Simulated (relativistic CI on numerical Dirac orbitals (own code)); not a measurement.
# Line list: Electric-dipole lines, Cn XLIX

Method of calculation: Dirac-Coulomb-Breit CI, KLI orbitals optimised for each configuration, a model potential for QED, unscaled Slater integrals (own radial code, finite nucleus).

Configuration list (outside the closed core [Kr] 4d10): 4f14 5s2 5p2, 4f14 5s2 5p 5d, 4f14 5s 5p3, 4f14 5s2 5d2, 4f14 5p4, 4f14 5s2 5p 5f, 4f14 5s 5p2 5d, 4f14 5s2 5p 5g, 4f14 5s2 5f2, 4f14 5s 5p2 5f, 4f14 5p2 5d2, 4f12 5s2 5p4, 4f14 5s2 5d 5f, 4f14 5s 5p2 5g, 4f14 5s2 5p 6s, 4f14 5s 5p 5d2. Levels of other configurations are missing.

```csv
λ vac (Å),Lower,Upper,A (s⁻¹),log gf,S velocity/length
27.068,4f14 5s2 5p 5d 3F°_2 [6],4f14 5s2 5d2 3F_2 [72],7.04e+12,0.59,1.01
27.440,4f14 5s2 5p2 3P_0 [1],4f14 5s2 5p 5d 3D°_1 [7],1.02e+13,0.54,1.01
27.475,4f14 5s 5p2 5d 3D_2 [13],4f14 5s 5p 5d2 3D°_2 [100],1.09e+13,0.79,0.96
27.494,4f14 5s 5p3 3D°_1 [5],4f14 5s 5p2 5d 3F_2 [54],6.96e+12,0.60,0.99
27.573,4f14 5s 5p3 3P°_2 [4],4f14 5s 5p2 5d 3D_2 [49],7.42e+12,0.63,0.99
27.638,4f14 5s2 5p 5f 3G_4 [24],4f14 5s2 5d 5f 3H°_5 [196],7.05e+12,0.95,0.95
27.646,4f14 5s2 5p2 1D_2 [3],4f14 5s2 5p 5d 3F°_3 [28],6.50e+12,0.72,1.00
27.656,4f14 5s2 5p 5d 3F°_3 [9],4f14 5s2 5d2 1G_4 [81],7.08e+12,0.86,1.00
27.686,4f14 5s 5p3 3P°_2 [4],4f14 5s 5p2 5d 3D_3 [46],5.61e+12,0.65,1.00
27.709,4f14 5s 5p2 5d 3D_3 [14],4f14 5s 5p 5d2 3F°_4 [118],6.36e+12,0.82,1.00
27.746,4f14 5s 5p2 5d 3D_3 [14],4f14 5s 5p 5d2 3D°_3 [117],7.27e+12,0.77,0.97
27.885,4f14 5s2 5p 5f 3G_3 [22],4f14 5s2 5d 5f 3H°_4 [183],8.11e+12,0.93,0.94
28.017,4f14 5s2 5p 5d 3D°_1 [7],4f14 5s2 5d2 3F_2 [72],8.39e+12,0.69,1.00
31.466,4f14 5s2 5p 5d 3F°_2 [6],4f14 5s 5p2 5d 3G_3 [52],4.29e+12,0.65,0.95
31.561,4f14 5s2 5p2 1D_2 [3],4f14 5s 5p3 1D°_2 [20],5.50e+12,0.61,1.00
31.688,4f14 5s2 5p 5d 3D°_1 [7],4f14 5s 5p2 5d 3F_2 [54],5.81e+12,0.64,0.94
32.182,4f14 5s2 5p 5d 3P°_2 [8],4f14 5s 5p2 5d 3D_3 [64],4.43e+12,0.68,0.95
53.810,4f14 5s2 5p2 3P_2 [10],4f14 5s2 5p 5d 3D°_3 [32],2.07e+12,0.80,0.98
54.176,4f14 5s2 5p 5d 3D°_3 [32],4f14 5s2 5p 5f 1G_4 [97],2.80e+12,1.04,0.98
56.066,4f14 5s2 5p2 1D_2 [3],4f14 5s2 5p 5d 3F°_3 [9],9.12e+11,0.48,1.00
```

Terms are leading LS components. Brackets give the number of a level in order of energy, since labels repeat. The list gives strong lines, with weight on those to low levels, among the lowest 200 of 650 levels, so that lines to higher ones, which can be the strongest, are missing. Levels whose partners in the same complex of configurations lie outside the list can be far off, and so can their lines. Rates are taken at the computed energies, electric ones in the length gauge. A velocity-to-length ratio far from 1 marks an uncertain rate.

At this charge energies of transitions that change n are usually good to better than 1 %, and those within a shell (Δn = 0) to a few per cent.

**Question.** From the table, what is the radiative lifetime of 4f14 5s2 5d2 3F_2?

**Answer.** The listed rates from this level add up to about 1.54e+13 s⁻¹, 99 % of its decay; with all channels τ = 6.43e-14 s.

LS names give the leading component of a level, which can be under half, so a name can repeat, a term be missing and a line seem to break the LS rules.

The run behind this took 1.5 s of wall time on one thread (processor not recorded).
